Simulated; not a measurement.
Program: an electronic-structure code.

input.yaml

```yaml
accuracy: low
crystal:
  lattice:
    - [7.67918, 0.0, 0.0]
    - [0.0, 7.67918, 0.0]
    - [0.0, 0.0, 20.219735]
  atoms:
    - { symbol: H, position: [0.409392, 0.0, 0.0494566] }
    - { symbol: H, position: [0.090608, 0.0, 0.0494566] }
    - { symbol: H, position: [0.909392, 0.0, 0.0494566] }
    - { symbol: H, position: [0.590608, 0.0, 0.0494566] }
    - { symbol: H, position: [0.409392, 0.5, 0.0494566] }
    - { symbol: H, position: [0.090608, 0.5, 0.0494566] }
    - { symbol: H, position: [0.909392, 0.5, 0.0494566] }
    - { symbol: H, position: [0.590608, 0.5, 0.0494566] }
    - { symbol: Si, position: [0.25, 0.0, 0.0922613] }
    - { symbol: Si, position: [0.75, 0.0, 0.0922613] }
    - { symbol: Si, position: [0.25, 0.5, 0.0922613] }
    - { symbol: Si, position: [0.75, 0.5, 0.0922613] }
    - { symbol: Si, position: [0.28749272, 0.25410578, 0.15687576] }
    - { symbol: Si, position: [0.78415407, 0.25067741, 0.15959214] }
    - { symbol: Si, position: [0.20681477, 0.75923016, 0.15256097] }
    - { symbol: Si, position: [0.71621615, 0.74627642, 0.15603032] }
    - { symbol: Si, position: [0.03386062, 0.25206901, 0.21856036] }
    - { symbol: Si, position: [0.52145099, 0.21993234, 0.22457299] }
    - { symbol: Si, position: [-0.03154899, 0.75723895, 0.22729093] }
    - { symbol: Si, position: [0.4540112, 0.74256881, 0.21884764] }
    - { symbol: Si, position: [-0.03668868, 0.00860399, 0.28624216] }
    - { symbol: Si, position: [0.47244203, -0.01696083, 0.2920358] }
    - { symbol: Si, position: [-0.03585502, 0.51094109, 0.28336657] }
    - { symbol: Si, position: [0.46417821, 0.47896824, 0.27151278] }
    - { symbol: Si, position: [0.21639175, 0.10892823, 0.31310593] }
    - { symbol: Si, position: [0.70920236, 0.09974859, 0.34542511] }
    - { symbol: Si, position: [0.22628305, 0.4041393, 0.33186933] }
    - { symbol: Si, position: [0.7156957, 0.41665442, 0.32587] }
    - { symbol: Cl, position: [0.75292352, 0.10118334, 0.44700371] }
    - { symbol: Cl, position: [0.26542847, 0.32938171, 0.42904504] }
    - { symbol: Cl, position: [0.8116968, 0.47965586, 0.42914588] }
    - { symbol: Al, position: [0.63186594, 0.60477684, 0.50109143], spin: 1.0 }
    - { symbol: Cl, position: [0.46753938, 0.73493566, 0.42083] }
    - { symbol: Cl, position: [0.48790327, 0.43394139, 0.55427462] }
    - { symbol: Cl, position: [0.83803933, 0.74244432, 0.53782242] }
magnetization:
  spin_polarized: true
basis:
  ecutwfc: 420.0
kpoints:
  mp_grid: { grid: [1, 1, 1] }
hamiltonian:
  xc: lda
  pseudopotentials: { kind: paw, paw: { folder: soft_1 } }
scf:
  occupations: { method: fermi_dirac, width: 0.05 }
  lower_state_search: "off"
  max_iter: 58
md:
  timestep: 0.5
  n_steps: 25
  ensemble: nvt_langevin
  initial_velocities: maxwell_boltzmann
  seed: 928852
  constraints: [{ sites: [0, 1, 2, 3, 4, 5, 6, 7, 8, 9, 10, 11] }]
```

Run as:

```bash
$ dft run input.yaml --threads 2 --pin off --max-ram 5120MiB --backend cpu --events-out ev --progress --plain --runs-dir out
```

What happens when this is run?

The input was rejected before any iteration.

```
Error: invalid value for `md.temperature`: is required — the nvt_* ensembles, npt_langevin and the maxwell_boltzmann velocity draw need a target temperature in K
```

The LDA dynamics run behind this (35 atoms in its input) lasted 0.02 s of wall time on 2 threads of Arm Neoverse V2. The host was shared, and the program was a development build.
